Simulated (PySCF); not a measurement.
# Field gradients at the hydrogen positions

Compound: C7H10F2.
Structure used (GFN2-xTB), in Å, numbered top down from 1:
```xyz
19
C7H10F2 angstrom
F     -2.149    1.027    0.873
C     -1.820    0.258   -0.218
C     -1.461   -1.151    0.242
C     -0.045   -0.999    0.806
C      0.594    0.112   -0.018
C      1.716    0.939    0.534
C      1.975   -0.021   -0.587
C     -0.510    0.763   -0.844
F     -0.443    2.133   -0.856
H     -2.675    0.314   -0.898
H     -2.170   -1.513    0.984
H     -1.473   -1.820   -0.619
H      0.519   -1.929    0.744
H     -0.098   -0.699    1.855
H      2.081    0.689    1.519
H      1.722    1.996    0.319
H      2.163    0.385   -1.570
H      2.527   -0.924   -0.375
H     -0.464    0.450   -1.897
```

Level: PBE0/pcSseg-1 (PySCF, non-relativistic); Q(2H) = 0.00286 b; rigid geometry, the same for H and D, with no vibrational averaging.

Question: Rank these positions by the coupling χzz of a deuteron there, largest first.
A. H14 (methylene hydrogen)
B. H19 (methine hydrogen)
C. H13 (methylene hydrogen)
D. H10 (methine hydrogen)
E. H18 (methylene hydrogen)

Answer: E (223 kHz), C (208 kHz), A (203 kHz), D (194 kHz), B (187 kHz).

Q: Give the electric field gradient Vzz (the principal value of largest size), its asymmetry and the 2H coupling at each hydrogen.

A: 
```
atom  bonded to  bond length (Å)  Vzz (au)     η  χzz (kHz)
 H10         C2            1.095    0.2887  0.08        194
 H11         C3            1.088    0.3105  0.01        209
 H12         C3            1.090    0.3076  0.02        207
 H13         C4            1.089    0.3095  0.02        208
 H14         C4            1.091    0.3022  0.02        203
 H15         C6            1.080    0.3318  0.07        223
 H16         C6            1.079    0.3295  0.07        221
 H17         C7            1.080    0.3307  0.07        222
 H18         C7            1.080    0.3316  0.07        223
 H19         C8            1.100    0.2783  0.07        187
```

Q: How does χzz go with the bond length over the 10 C–H bonds?

A: A straight-line fit has a slope of -17.5 kHz for each 0.01 Å, with a correlation coefficient of -0.99, over lengths from 1.079 to 1.100 Å. The longer bonds have the smaller couplings here.

Isolated species at its GFN2-xTB geometry (one conformer only). GFN2-xTB bond lengths can be off by several hundredths of an ångström, more for odd bonds, and the gradients follow them. With a basis this small, the couplings can be 20 % off.

Timing: the PBE0/pcSseg-1 NMR shielding run behind this (19 atoms in its input) took 75 s on one thread of Arm Neoverse N1, with a peak memory of 0.9 GiB. The host was shared with other jobs, which can slow a run.
